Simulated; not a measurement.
Gas-phase electronic energies from the program, PBE0-D4/def2-TZVP geometries. CCSD(T)/CBS is the MP2 limit (def2-TZVPP, def2-QZVPP) plus CCSD(T) − MP2 in def2-TZVPP, frozen cores. DFT in def2-TZVPP. B3LYP here is the variant with VWN-RPA as its local correlation; programs differ in this. For Se outer-core shells are correlated without core-valence functions, which leaves a few kJ/mol of doubt a bond. Scalar relativity is left out up to krypton. Each species was taken in one conformer, which may not be the lowest.

Consider the ligand exchange at a B–Se bond: `B[Se]C=O` + `NCS` → `BSCN` + `O=C[SeH]`.

**Question.** Is it downhill or uphill in electronic energy at CCSD(T)/CBS, and by how much? (Estimate.)

**Answer.** The calculation gave: Downhill: ΔE = -2.8 kcal/mol.

**Question.** What do these levels give: r2SCAN-D4, B3LYP-D4, CAM-B3LYP-D4, B2PLYP, PBE-QIDH, PBE, BLYP, RPA@PBE/def2-TZVPP, CCSD(T)/def2-SVP, HF/def2-TZVPP, SCS-MP2/def2-TZVPP, CCSD(T)/def2-TZVPP? (An estimate is asked.)

**Answer.** The calculation gave: r2SCAN-D4 -5.0, B3LYP-D4 -4.7, CAM-B3LYP-D4 -4.7, B2PLYP -4.0, PBE-QIDH -3.7, PBE -4.8, BLYP -4.9, RPA@PBE/def2-TZVPP -3.1, CCSD(T)/def2-SVP -5.6, HF/def2-TZVPP -3.5, SCS-MP2/def2-TZVPP -3.2, CCSD(T)/def2-TZVPP -3.2 kcal/mol.

Largest T1 diagnostic among the species: 0.016.

At CCSD(T), def2-SVP lies −2.8 kcal/mol from the extrapolated value and def2-TZVPP −0.4 kcal/mol. From BLYP to BHLYP (50 % exact exchange), in def2-TZVPP and without D4, ΔE moves by +0.8 kcal/mol. Leaving LDA and LC-ωPBE aside and taking each functional with its dispersion term where it has one, the values, not all of them listed here, spread over 1.7 kcal/mol, from B97M-V to PBE-QIDH.

Wall times of runs on species here (5 to 10 atoms): LC-wPBE/def2-TZVPP single point (4 runs), 1.6 to 3.5 s each; CCSD(T)/def2-SVP single point (4 runs), 1.1 to 6.5 s each; B3LYP-D4/def2-TZVPP single point (4 runs), 2.4 to 5.5 s each; B97M-V/def2-TZVPP single point (4 runs), 6 to 15 s each; PBE0-D4/def2-TZVP relaxation (4 runs), 16 to 71 s each; PBE0-D4/def2-TZVP vibrational analysis (4 runs), 53 s to 2.4 min each. They ran on 2 threads of various Arm Neoverse processors. The hosts were shared, and the program was a development build.
